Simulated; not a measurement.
input.yaml

```yaml
crystal:
  periodic: [false, false, false]
  atoms:
    - { symbol: F, position_ang: [-1.13481, 0.83452, 2.59435] }
    - { symbol: B, position_ang: [-0.83687, 0.56992, 1.34429] }
    - { symbol: C, position_ang: [0.4466, -0.25751, 0.97475] }
    - { symbol: C, position_ang: [1.01467, 0.05934, -0.42325] }
    - { symbol: Ga, position_ang: [-0.42076, -0.29279, -1.82926] }
    - { symbol: H, position_ang: [-1.59793, 0.95846, 0.52007] }
    - { symbol: H, position_ang: [0.13678, -1.31384, 0.98737] }
    - { symbol: H, position_ang: [1.22869, -0.17455, 1.73525] }
    - { symbol: H, position_ang: [1.91706, -0.54275, -0.59437] }
    - { symbol: H, position_ang: [0.18024, 0.61165, 0.76754] }
    - { symbol: H, position_ang: [-0.6401, 0.54611, -3.16026] }
    - { symbol: H, position_ang: [-1.44602, -1.49548, -1.67806] }
basis:
  gaussian: { orbitals: def2-SVP }
hamiltonian:
  xc: pbe0
relax:
  f_tol: 0.02
  max_steps: 50
```

Launched with:

```bash
$ dft run input.yaml --threads 2 --pin off --max-ram 3072MiB --backend cpu --events-out ev --progress --plain --runs-dir out
```

Hardware: 2 threads of Arm Neoverse V1, on a shared host.

Problem. Roughly how long does this run take, and how much memory?

Solution. 2.9 min, with a peak of 0.32 GiB, for 32 ionic steps.
